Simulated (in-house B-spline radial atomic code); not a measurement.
Checks on a self-consistent run for Cf7+, [Rn] (5f5/2)3 (5f7/2)1 9s1. Method: Dirac-Hartree-Fock, average of the jj configuration, Fermi nucleus of rms radius 5.84348 fm. Calculated with a radial B-spline atomic code at the basis-set limit.

```json
{"orbital": "1s1/2", "q": "2", "ε (Eh)": "-5001.62070", "<1/r>": "137.731", "<r²>": "0.000218056", "small-component weight": "0.14777"}
{"orbital": "2s1/2", "q": "2", "ε (Eh)": "-968.50197", "<1/r>": "35.3537", "<r²>": "0.00317522", "small-component weight": "0.035302"}
{"orbital": "2p1/2", "q": "2", "ε (Eh)": "-935.25552", "<1/r>": "35.3177", "<r²>": "0.00215844", "small-component weight": "0.035488"}
{"orbital": "2p3/2", "q": "4", "ε (Eh)": "-741.56010", "<1/r>": "24.5164", "<r²>": "0.00331349", "small-component weight": "0.029183"}
{"orbital": "3s1/2", "q": "2", "ε (Eh)": "-256.26753", "<1/r>": "12.771", "<r²>": "0.0205708", "small-component weight": "0.012244"}
{"orbital": "3p1/2", "q": "2", "ε (Eh)": "-241.09628", "<1/r>": "12.6745", "<r²>": "0.0183799", "small-component weight": "0.012206"}
{"orbital": "3p3/2", "q": "4", "ε (Eh)": "-195.29875", "<1/r>": "9.81948", "<r²>": "0.0243901", "small-component weight": "0.010368"}
{"orbital": "3d3/2", "q": "4", "ε (Eh)": "-171.78213", "<1/r>": "9.7011", "<r²>": "0.0182056", "small-component weight": "0.010221"}
{"orbital": "3d5/2", "q": "6", "ε (Eh)": "-162.89126", "<1/r>": "9.16475", "<r²>": "0.0197837", "small-component weight": "0.0097772"}
{"orbital": "4s1/2", "q": "2", "ε (Eh)": "-72.90744", "<1/r>": "5.46987", "<r²>": "0.0940378", "small-component weight": "0.004534"}
{"orbital": "4p1/2", "q": "2", "ε (Eh)": "-65.88319", "<1/r>": "5.36054", "<r²>": "0.0931176", "small-component weight": "0.0044358"}
{"orbital": "4p3/2", "q": "4", "ε (Eh)": "-53.40911", "<1/r>": "4.40974", "<r²>": "0.118263", "small-component weight": "0.0037735"}
{"orbital": "4d3/2", "q": "4", "ε (Eh)": "-42.31965", "<1/r>": "4.22826", "<r²>": "0.115863", "small-component weight": "0.003544"}
{"orbital": "4d5/2", "q": "6", "ε (Eh)": "-40.06030", "<1/r>": "4.03973", "<r²>": "0.123618", "small-component weight": "0.0033791"}
{"orbital": "4f5/2", "q": "6", "ε (Eh)": "-25.45459", "<1/r>": "3.78353", "<r²>": "0.11337", "small-component weight": "0.0030144"}
{"orbital": "4f7/2", "q": "8", "ε (Eh)": "-24.81136", "<1/r>": "3.71112", "<r²>": "0.117087", "small-component weight": "0.0029433"}
{"orbital": "5s1/2", "q": "2", "ε (Eh)": "-20.78834", "<1/r>": "2.45605", "<r²>": "0.389403", "small-component weight": "0.0015204"}
{"orbital": "5p1/2", "q": "2", "ε (Eh)": "-17.84949", "<1/r>": "2.34656", "<r²>": "0.416658", "small-component weight": "0.0014236"}
{"orbital": "5p3/2", "q": "4", "ε (Eh)": "-14.60503", "<1/r>": "2.00293", "<r²>": "0.521561", "small-component weight": "0.0011963"}
{"orbital": "5d3/2", "q": "4", "ε (Eh)": "-10.18333", "<1/r>": "1.79221", "<r²>": "0.62732", "small-component weight": "0.00099255"}
{"orbital": "5d5/2", "q": "6", "ε (Eh)": "-9.55661", "<1/r>": "1.72399", "<r²>": "0.666577", "small-component weight": "0.00094126"}
{"orbital": "5f5/2", "q": "3", "ε (Eh)": "-4.77702", "<1/r>": "1.35268", "<r²>": "1.04419", "small-component weight": "0.00061282"}
{"orbital": "5f7/2", "q": "1", "ε (Eh)": "-4.65956", "<1/r>": "1.32595", "<r²>": "1.08242", "small-component weight": "0.0005929"}
{"orbital": "6s1/2", "q": "2", "ε (Eh)": "-6.49804", "<1/r>": "1.11593", "<r²>": "1.63534", "small-component weight": "0.00044602"}
{"orbital": "6p1/2", "q": "2", "ε (Eh)": "-5.40189", "<1/r>": "1.04142", "<r²>": "1.85909", "small-component weight": "0.00040119"}
{"orbital": "6p3/2", "q": "4", "ε (Eh)": "-4.63092", "<1/r>": "0.90001", "<r²>": "2.33224", "small-component weight": "0.00032271"}
{"orbital": "9s1/2", "q": "1", "ε (Eh)": "-1.03437", "<1/r>": "0.22922", "<r²>": "38.0943", "small-component weight": "4.2401e-05"}
```

Electron-electron repulsion V_ee = 11280.0727 hartree.

Question: What total energy follows from the eigenvalues?

Answer: The eigenvalues count the repulsion twice, so E = Σqε - V_ee = -21765.589 - 11280.073 = -33045.662 hartree; the run printed -33045.662.

Question: Does the Dirac virial theorem hold?

Answer: For a point nucleus E = -2c²Σq·w, with w the small-component weight. Here Σq·w = 0.87864 and c = 137.0360, so the ratio E/(-2c²Σq·w) is 1.001389; the finite nucleus accounts for the departure from 1.

Question: What diamagnetic shielding (Lamb formula) and susceptibility (Langevin formula) do the radii give?

Answer: σ = (α²/3)Σq<1/r> = 880.331/(3·137.036²) = 15626 ppm, and χ = -0.79199×10⁻⁶·Σq<r²> = -57.73×10⁻⁶ cm³/mol with Σq<r²> = 72.895 bohr². Both are non-relativistic formulas without the paramagnetism of open shells; for so heavy an element the full relativistic shielding is larger by tens of per cent and can be twice as large.

Timing: the run behind this took 2.7 s (wall time) on one thread (processor not recorded).
